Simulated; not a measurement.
Numerical settings for neutral meitnerium, [Rn] 5f14 6d7 7s2. Method: Dirac Kohn-Sham, PBE, spin-unpolarised, spherical densities, finite nucleus; open shells fill j = l - 1/2 first; Fermi nuclear charge, rms radius 6.02 fm (estimated from 0.836 A^(1/3) + 0.57 fm); computed with a radial shooting solver on a logarithmic mesh with Libxc functionals. The defaults (mesh step 0.008 in ln r, mesh end at 40 bohr or more with all orbitals vanishing there, Anderson mixing 0.5 over 9 steps, residual threshold near 1e-9 with the energy settled to 1e-9 hartree or 1e-11 of itself, here a cap of 88 iterations) give E = -43950.370 hartree and 6d5/2 at -4.873 eV in 15 iterations. Run on one thread of a shared host, so times are rough (Arm Neoverse V1): 0.23 s of CPU time, 0.23 s wall, 15 iterations on 2440 mesh points. Changes against that run (0 stands for a change within the tolerance of the run):

| setting | iterations | converged | E (mhartree) | e(6d5/2) (meV) | CPU (s) |
|---|---|---|---|---|---|
| mesh step in ln r 0.005 | 15 | yes | 0 | 0 | 0.34 |
| mesh step in ln r 0.003 | 15 | yes | 0 | 0 | 0.56 |
| mesh step in ln r 0.03 | 15 | yes | +0.0373 | 0 | 0.07 |
| mesh end (bohr) 1 | 14 | level above zero | +5.21e+05 | +9.71e+05 | 0.15 |
| mesh end (bohr) 3 | 14 | level above zero | +2.77e+03 | +1.96e+04 | 0.17 |
| residual threshold 0.01 | 10 | yes | 0 | -1.7 | 0.18 |
| residual threshold 1e-13 | 23 | yes | 0 | 0 | 0.28 |
| mixing 0.2 | 19 | yes | 0 | 0 | 0.28 |
| linear mixing, mixing 0.2 | 88 | no | 0 | 0 | 0.91 |
| linear mixing, mixing 0.5 | 31 | yes | 0 | 0 | 0.36 |
| mixing history 2 | 20 | yes | 0 | 0 | 0.26 |
| iteration cap 5 | 5 | no | +0.366 | -230 | 0.1 |

Settled on a wrong energy, with an occupied level pushed above zero by the early mesh end: mesh end (bohr) 1 (+521 hartree); mesh end (bohr) 3 (+2.77 hartree). Apart from these: no run marked as converged misses the energy by more than 1 mhartree. A mesh that ends early acts as a hard wall.
